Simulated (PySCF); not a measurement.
**Radial density of Md (mendelevium, neutral)**

revPBE, [Rn] 5f13 7s1 7p1, one real determinant (an excited configuration). Calculation: PySCF 2.14, in cc-pVDZ-X2C (9s8p6d4f1g, 100 functions); the spin-free X2C one-electron Hamiltonian (Gaussian nucleus).

| r (bohr) | 4πr²ρ (e/bohr) | 4πr²(ρα − ρβ) |
| --- | --- | --- |
| 0.0111 | 138.3 | 0.0007 |
| 0.0187 | 140.0 | 0.0025 |
| 0.0314 | 200.0 | 0.0055 |
| 0.0529 | 172.2 | 0.0030 |
| 0.0889 | 189.0 | 0.0526 |
| 0.150 | 147.2 | 0.2240 |
| 0.252 | 150.3 | 0.2358 |
| 0.423 | 61.88 | 0.1105 |
| 0.712 | 47.40 | 1.0492 |
| 1.20 | 19.01 | 0.7409 |
| 2.01 | 4.388 | 0.2296 |
| 3.39 | 0.7071 | 0.5057 |
| 5.70 | 0.2747 | 0.2735 |
| 9.58 | 0.02534 | 0.0253 |

Densities and radii are taken from the X2C orbitals without a picture-change correction, which distorts them close to the nucleus.

⟨L²⟩ = 14.02 against 20 for a pure G term, so this real determinant mixes terms. Spin-orbit coupling, absent here, splits the open shell strongly.
